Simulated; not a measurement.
Reactions of BFH4SSi (`B[SiH](F)S`).

Computed with an electronic-structure code on PBE0-D4/def2-TZVP structures; ΔE is electronic, products minus reactants. CCSD(T)/CBS is the MP2 limit (def2-TZVPP, def2-QZVPP) plus CCSD(T) − MP2 in def2-TZVPP, frozen cores. This one scheme is used for every species. DFT in def2-TZVPP. def2 core potentials past Kr. For Ge, Sn, Zr outer-core shells are correlated without core-valence functions, which leaves a few kJ/mol of doubt a bond. Scalar relativity is left out up to krypton. Each species was taken in one conformer, which may not be the lowest. Close contacts that the SMILES don't draw, and that count in the energies: S···B 2.08 Å in `B[SiH](F)S`; S···Al 2.53 Å in `F[SiH]([AlH2])S`.

```json
{"reaction": "`B[SiH](F)S` + `C[SiH2][SnH3]` → `B[SiH](S)[SiH2]C` + `[F][SnH3]`", "CCSD(T)/CBS(def2) (kcal/mol)": "26.1"}
{"reaction": "`B[SiH](F)S` + `[NH2][Zr]([F])([F])[F]` → `B[SiH](N)F` + `[F][Zr]([F])([F])[SH]`", "CCSD(T)/CBS(def2) (kcal/mol)": "?"}
{"reaction": "`B[SiH](F)S` + `NC#CN` → `N[SiH](F)S` + `BC#CN`", "CCSD(T)/CBS(def2) (kcal/mol)": "-59.0"}
{"reaction": "`B[SiH](F)S` + `N[SiH2][SiH](O)F` → `B[SiH](F)[SiH2]N` + `O[SiH](F)S`", "CCSD(T)/CBS(def2) (kcal/mol)": "-0.8"}
{"reaction": "`B[SiH](F)S` + `[NH2][Al]([NH2])[F]` → `[BH2][Al]([NH2])[NH2]` + `F[SiH](F)S`", "CCSD(T)/CBS(def2) (kcal/mol)": "12.9"}
{"reaction": "`B[SiH](F)S` + `[AlH2][S][SiH3]` → `F[SiH]([AlH2])S` + `BS[SiH3]`", "CCSD(T)/CBS(def2) (kcal/mol)": "4.9"}
{"reaction": "`B[SiH](F)S` + `N[SiH2][CH2][GeH3]` → `N[SiH2][SiH](F)S` + `B[CH2][GeH3]`", "CCSD(T)/CBS(def2) (kcal/mol)": "-6.6"}
{"reaction": "`B[SiH](F)S` + `[PH2][GeH2][SH]` → `[BH2][GeH2][PH2]` + `F[SiH](S)S`", "CCSD(T)/CBS(def2) (kcal/mol)": "?"}
{"reaction": "`B[SiH](F)S` + `FB(F)Cl` → `B[SiH](F)Cl` + `FB(F)S`", "CCSD(T)/CBS(def2) (kcal/mol)": "-4.5"}
{"reaction": "`B[SiH](F)S` + `C[SiH2]SSC` → `CS[SiH](F)S` + `BS[SiH2]C`", "CCSD(T)/CBS(def2) (kcal/mol)": "?"}
```

(1) Fill in the missing values. (An estimate is asked.)

Largest T1 diagnostic: 0.018, for `[F][Zr]([F])([F])[SH]`.

Results:

(1) The calculation gave: `B[SiH](F)S` + `[NH2][Zr]([F])([F])[F]` → `B[SiH](N)F` + `[F][Zr]([F])([F])[SH]`: -5.0 kcal/mol; `B[SiH](F)S` + `[PH2][GeH2][SH]` → `[BH2][GeH2][PH2]` + `F[SiH](S)S`: -6.0 kcal/mol; `B[SiH](F)S` + `C[SiH2]SSC` → `CS[SiH](F)S` + `BS[SiH2]C`: -47.8 kcal/mol.

Wall-clock times of runs on species here (4 to 14 atoms): PBE0-D4/def2-TZVPP single point (31 runs), 0.85 to 8.5 s each on 2 to 4 threads, plus one NVIDIA H100 GPU for one of the runs; MP2/def2-QZVPP single point (29 runs), 3.6 to 44 s each on 2 to 4 threads, plus one NVIDIA H100 GPU for one of the runs; PBE0-D4/def2-TZVP relaxation (31 runs), 4.6 to 70 s each on 2 to 4 threads, plus one NVIDIA H100 GPU for one of the runs; PBE0-D4/def2-TZVP vibrational analysis (26 runs), 17 s to 2.7 min each on 2 to 4 threads, plus one NVIDIA H100 GPU for one of the runs. They ran on various AMD EPYC, Arm Neoverse and Intel Xeon processors (where recorded). Some hosts and some GPUs were shared with other jobs. The program was a development build.
